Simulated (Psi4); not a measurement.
C2H7OSi, charge +1, singlet, geometry from GFN2-xTB of the parent state (a state made from the parent by changing its charge); BLYP/6-31G in Psi4.

Psi4 was given this input:
```
memory 2 GB

molecule mol {
1 1
C    -1.360987   -1.080381   -0.119988
Si   -0.041221    0.317305   -0.215302
C     1.613795   -0.652730   -0.059269
O    -0.229504    1.488079    0.763279
H    -1.202098   -1.878083   -0.844687
H    -1.380467   -1.536679    0.868932
H    -2.352737   -0.667844   -0.300680
H    -0.060560    0.660443   -1.684594
H     1.721419   -1.090756    0.932246
H     2.455652    0.023403   -0.202535
H     1.715059   -1.458717   -0.785145
}

set {
  basis 6-31g
  reference rks
}

energy('blyp')
print_variables()
```

It wrote (shortened):

```
   => Loading Basis Set <=

    Name: 6-31G
    Role: ORBITAL
    Keyword: BASIS

         ---------------------------------------------------------
                                   SCF
               by Justin Turney, Rob Parrish, Andy Simmonett
                          and Daniel G. A. Smith
                              RKS Reference
         ---------------------------------------------------------

  ==> Geometry <==

    Molecular point group: c1
    Full point group: C1

    Geometry (in Angstrom), charge = 1, multiplicity = 1:

       Center              X                  Y                   Z               Mass
    ------------   -----------------  -----------------  -----------------  -----------------
         C           -1.349162443724    -1.158843889510    -0.146668775540    12.000000000000
         SI          -0.029396443724     0.238842110490    -0.241982775540    27.976926534650
         C            1.625619556276    -0.731192889510    -0.085949775540    12.000000000000
         O           -0.217679443724     1.409616110490     0.736598224460    15.994914619570
         H           -1.190273443724    -1.956545889510    -0.871367775540     1.007825032230
         H           -1.368642443724    -1.615141889510     0.842251224460     1.007825032230
         H           -2.340912443724    -0.746306889510    -0.327360775540     1.007825032230
         H           -0.048735443724     0.581980110490    -1.711274775540     1.007825032230
         H            1.733243556276    -1.169218889510     0.905565224460     1.007825032230
         H            2.467476556276    -0.055059889510    -0.229215775540     1.007825032230
         H            1.726883556276    -1.537179889510    -0.811825775540     1.007825032230

  Running in c1 symmetry.

  Rotational constants: A =      0.20137  B =      0.19462  C =      0.11392 [cm^-1]
  Rotational constants: A =   6037.03731  B =   5834.49589  C =   3415.27267 [MHz]
  Nuclear repulsion =  169.359750521963122

  Charge       = 1
  Multiplicity = 1
  Electrons    = 40
  Nalpha       = 20
  Nbeta        = 20

  ==> Algorithm <==

  SCF Algorithm Type is DF.
  DIIS enabled.
  MOM disabled.
  Fractional occupation disabled.
  Guess Type is SAD.
  Energy threshold   = 1.00e-06
  Density threshold  = 1.00e-06
  Integral threshold = 1.00e-12

  ==> Primary Basis <==

  Basis Set: 6-31G
    Blend: 6-31G
    Number of shells: 36
    Number of basis functions: 54
    Number of Cartesian functions: 54
    Spherical Harmonics?: false
    Max angular momentum: 1

  ==> DFT Potential <==

   => LibXC <=

    Version 7.1.2
    S. Lehtola, C. Steigemann, M. J. T. Oliveira, and M. A. L. Marques,  SoftwareX 7, 1–5 (2018) (10.1016/j.softx.2017.11.002)

   => Composite Functional: BLYP <=

    BLYP GGA Exchange-Correlation Functional

    P.J. Stephens et. al., J. Phys. Chem., 98, 11623-11627, 1994
    B. Miehlich et. al., Chem. Phys. Lett., 157(3), 200-206 1989

    Deriv               =              1
    GGA                 =           TRUE
    Meta                =          FALSE

    Exchange Hybrid     =          FALSE
    MP2 Hybrid          =          FALSE

   => Exchange Functionals <=

    1.0000     XC_GGA_X_B88

   => Correlation Functionals <=

    1.0000     XC_GGA_C_LYP

   => LibXC Density Thresholds  <==

    XC_GGA_C_LYP:  1.00E-14
    XC_GGA_X_B88:  1.00E-15

   => Molecular Quadrature <=

    Radial Scheme          =       TREUTLER
    Pruning Scheme         =           NONE
    Nuclear Scheme         =       TREUTLER

    Blocking Scheme        =         OCTREE
    BS radius alpha        =              1
    Pruning alpha          =              1
    Radial Points          =             75
    Spherical Points       =            302
    Total Points           =         236816
    Total Blocks           =           1792
    Max Points             =            256
    Max Functions          =             53
    Weights Tolerance      =       1.00E-15

[...]
   @DF-RKS iter  70:  -444.48860272214705    7.83592e-04   4.00695e-03 DIIS/ADIIS
   @DF-RKS iter  71:  -444.49866252238888   -1.00598e-02   2.78805e-03 DIIS/ADIIS
   @DF-RKS iter  72:  -444.49818007139305    4.82451e-04   2.81863e-03 DIIS/ADIIS
   @DF-RKS iter  73:  -444.50226479677349   -4.08473e-03   3.10874e-03 DIIS/ADIIS
   @DF-RKS iter  74:  -444.51687066406618   -1.46059e-02   2.87860e-03 DIIS/ADIIS
   @DF-RKS iter  75:  -444.49802623319300    1.88444e-02   3.02853e-03 DIIS/ADIIS
   @DF-RKS iter  76:  -444.49777375912169    2.52474e-04   2.98087e-03 DIIS/ADIIS
   @DF-RKS iter  77:  -444.49413657140224    3.63719e-03   3.94213e-03 DIIS/ADIIS
   @DF-RKS iter  78:  -444.50646515231222   -1.23286e-02   3.46142e-03 DIIS/ADIIS
   @DF-RKS iter  79:  -444.49313852063358    1.33266e-02   4.10912e-03 DIIS/ADIIS
   @DF-RKS iter  80:  -444.51241179632086   -1.92733e-02   2.94314e-03 DIIS/ADIIS
   @DF-RKS iter  81:  -444.48989445158048    2.25173e-02   3.11891e-03 DIIS/ADIIS
   @DF-RKS iter  82:  -444.48789648842296    1.99796e-03   3.18029e-03 DIIS/ADIIS
   @DF-RKS iter  83:  -444.49459748747955   -6.70100e-03   3.10581e-03 DIIS/ADIIS
   @DF-RKS iter  84:  -444.48577125771124    8.82623e-03   3.40184e-03 DIIS/ADIIS
   @DF-RKS iter  85:  -444.51148204410350   -2.57108e-02   3.11469e-03 DIIS/ADIIS
   @DF-RKS iter  86:  -444.51258038507802   -1.09834e-03   3.20996e-03 DIIS/ADIIS
   @DF-RKS iter  87:  -444.48961082681819    2.29696e-02   3.19722e-03 DIIS/ADIIS
   @DF-RKS iter  88:  -444.51513607724252   -2.55253e-02   3.00597e-03 DIIS/ADIIS
   @DF-RKS iter  89:  -444.52364948125216   -8.51340e-03   2.40783e-03 DIIS/ADIIS
   @DF-RKS iter  90:  -444.50749228104752    1.61572e-02   3.45105e-03 DIIS/ADIIS
   @DF-RKS iter  91:  -444.50386057744561    3.63170e-03   3.68252e-03 DIIS/ADIIS
   @DF-RKS iter  92:  -444.47774334825129    2.61172e-02   3.85000e-03 DIIS/ADIIS
   @DF-RKS iter  93:  -444.47339482294990    4.34853e-03   4.01769e-03 DIIS/ADIIS
   @DF-RKS iter  94:  -444.48467138570868   -1.12766e-02   3.48985e-03 DIIS/ADIIS
   @DF-RKS iter  95:  -444.48602921635376   -1.35783e-03   3.43799e-03 DIIS/ADIIS
   @DF-RKS iter  96:  -444.50556145120032   -1.95322e-02   3.58099e-03 DIIS/ADIIS
   @DF-RKS iter  97:  -444.50898731649244   -3.42587e-03   3.05334e-03 DIIS/ADIIS
   @DF-RKS iter  98:  -444.51229550603614   -3.30819e-03   2.93538e-03 DIIS/ADIIS
   @DF-RKS iter  99:  -444.50320431069719    9.09120e-03   3.72549e-03 DIIS/ADIIS
   @DF-RKS iter 100:  -444.50129638228873    1.90793e-03   3.80884e-03 DIIS/ADIIS

PsiException: Could not converge SCF iterations in 100 iterations.

  Failed to converge.

Traceback (most recent call last):
  File "psi4", line 375, in <module>
  File "<string>", line 32, in <module>
  File "site-packages/psi4/driver/driver.py", line 533, in energy
  File "site-packages/psi4/driver/procrouting/proc.py", line 2760, in run_scf
  File "site-packages/psi4/driver/procrouting/proc.py", line 2047, in scf_helper
  File "site-packages/psi4/driver/procrouting/scf_proc/scf_iterator.py", line 93, in scf_compute_energy
  File "site-packages/psi4/driver/procrouting/scf_proc/scf_iterator.py", line 86, in scf_compute_energy
  File "site-packages/psi4/driver/procrouting/scf_proc/scf_iterator.py", line 609, in scf_iterate

psi4.driver.p4util.exceptions.SCFConvergenceError: Could not converge SCF iterations in 100 iterations.

Printing out the relevant lines from the Psithon --> Python processed input file:
    H     1.715059   -1.458717   -0.785145
    ""","mol")
    core.IO.set_default_namespace("mol")
    core.set_global_option("BASIS", "6-31g")
    core.set_global_option("REFERENCE", "rks")
--> energy('blyp')
    print_variables()

!-------------------------------------------------------!
!                                                       !
!  Could not converge SCF iterations in 100 iterations. !
!                                                       !
!-------------------------------------------------------!
```

Convergence was not reached.
